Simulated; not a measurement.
Tl4+, configuration [Xe] 4f14 5d9. All-electron calculation, scalar-relativistic Kohn-Sham, SOGGA, spin-polarised, spherical densities, point nucleus; open shells are filled with parallel spins first (spin-orbit coupling, left out, can overturn this in heavy ions). Program: a radial shooting solver on a logarithmic mesh with Libxc functionals.

Unscreened Slater integrals over Kohn-Sham orbitals (hartree). They are taken over the spin-up orbitals.

integral,value
"F0(5d,5d)",0.69592
"F2(5d,5d)",0.36670
"F4(5d,5d)",0.24555
"F0(5d,5p)",0.77596
"F2(5d,5p)",0.39355
"G1(5d,5p)",0.47932
"G3(5d,5p)",0.29872
"F0(5d,4f)",0.89260
"F2(5d,4f)",0.21717
"F4(5d,4f)",0.10212
"G1(5d,4f)",0.067262
"G3(5d,4f)",0.065766
"G5(5d,4f)",0.053340
"F0(5p,5p)",0.89894
"F2(5p,5p)",0.48551
"F0(5p,4f)",1.1083
"F2(5p,4f)",0.34318
"G2(5p,4f)",0.12347
"G4(5p,4f)",0.10666
"F0(4f,4f)",1.9527
"F2(4f,4f)",0.97813
"F4(4f,4f)",0.62476
"F6(4f,4f)",0.45278

Derived for the open shells (J is the average intra-shell exchange parameter used in DFT+U). 5d: Racah B = F2/49 - 5 F4/441 = 0.004700 hartree, C = 35 F4/441 = 0.01949 hartree, C/B = 4.15, F4/F2 = 0.670, J = (F2 + F4)/14 = 0.04373 hartree.

Timing: the calculation behind this took 0.31 s of wall time on one thread of Arm Neoverse V2. The host was shared, so the time is rough.
